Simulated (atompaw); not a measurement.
PBE PAW (atompaw) dataset for nitrogen, scalar-relativistic all-electron reference.

atompaw 4.2.0.5 was run on this input:

```
N 7
GGA-PBE scalarrelativistic loggrid 1500 logderivrange -4 5 226
2 2 0 0 0 0
2 1 2.5
0 0 0
c
v
v
2
2.00 1.60 1.45 1.90
y
0.2
n
y
-0.55
n
y
0.35
y
2.05
n
custom rrkj gramschmidtortho besselshape
3 0 troulliermartins
1.00
1.00
2.00
2.00
2.00
2.00
PWSCFOUT
UPFDX 0.0125d0 UPFXMIN -7.d0 UPFZMESH 7.d0
END
```

Command:

```bash
atompaw < N.input > N.log
```

Output (summary file):

```
Completed calculations for N (AE)

 Exchange-correlation type: GGA, Perdew-Burke-Ernzerhof

 Radial integration grid is logarithmic
 r0 =   1.0695298E-03 h =   7.4867086E-03   n =      1500 rmax =   8.0000000E+01

 Scalar relativistic calculation

 AEatom converged in  20 iterations
   nz     =   7.00
   delta  =       6.219011669505E-18

 All Electron Orbital energies:
  n  l      occupancy      energy
  1  0      2.0000000E+00 -2.8848534E+01
  2  0      2.0000000E+00 -1.8463459E+00
  2  1      2.5000000E+00 -9.8809154E-01

 Total energy
   Total                    :     -108.53172337098275

 ---
 Completed calculations for N (SC)

 Exchange-correlation type: GGA, Perdew-Burke-Ernzerhof

 Radial integration grid is logarithmic
 r0 =   1.0695298E-03 h =   7.4867086E-03   n =      1500 rmax =   8.0000000E+01

 Scalar relativistic calculation

 SCatom converged in   1 iterations
   nz     =   7.00
   delta  =       1.569372022957E-18

 Valence Electron Orbital energies:
  n  l      occupancy      energy
   2  0      2.0000000E+00 -1.8463459E+00
   2  1      2.5000000E+00 -9.8809154E-01

 Total energy
   Total                    :     -108.53172337103521
   Valence                  :      -27.23308733751053

 PAW parameters:
       lmax =            2
         rc =    2.0098244292490062
        irc =         1008
   rc_shape =    1.6053023115713025
    rc_vloc =    1.4563259281484151
    rc_core =    1.9071534250265791
   Vloc: Norm-conserving Troullier-Martins with l= 3;e=   0.0000E+00
   Projector type: RRKJ pseudization + Gram-Schmidt ortho.
   Bessel compensation charge shape zeroed at   1.6053E+00

 Number of basis functions     6
 No.   n  nodes  l      Energy         Cp coeff         Occ
  1    2    1    0   -0.1846346E+01  0.1000000E+01  0.2000000E+01
  2  999    2    0    0.2000000E+00  0.6411837E-02  0.0000000E+00
  3    2    0    1   -0.9880915E+00  0.1000000E+01  0.2500000E+01
  4  999    1    1   -0.5500000E+00  0.3592368E-01  0.0000000E+00
  5  999    0    2    0.3500000E+00  0.1000000E+01  0.0000000E+00
  6  999    1    2    0.2050000E+01 -0.6854465E+00  0.0000000E+00

 Eigenvalues of overlap operator (in the basis of projectors):
    1        4.24478947E-01
    2        1.34939370E+00
    3        2.17892612E+00
    4        5.11302159E+00
    5        7.93100089E+00
    6        6.97709445E+03

 Orbital leakage outside PAW augmentation regions
   orb  is_core?  %out_of_sphere
   1 0    T           0.00
   2 0    F          10.72
   2 1    F          16.78

 Summary of PAW energies
   Total valence energy     :    -27.23309332426608
   Smooth energy            :      7.37701716280150
   One center               :    -34.61011048706758
   Smooth kinetic           :      6.58015639278724
   Vloc energy              :     -1.37582734449414
   Smooth exch-corr         :     -3.15259644678563
   One-center xc            :     -9.62812592890158
```

The run took about 0.43 s on one core of a shared server CPU.
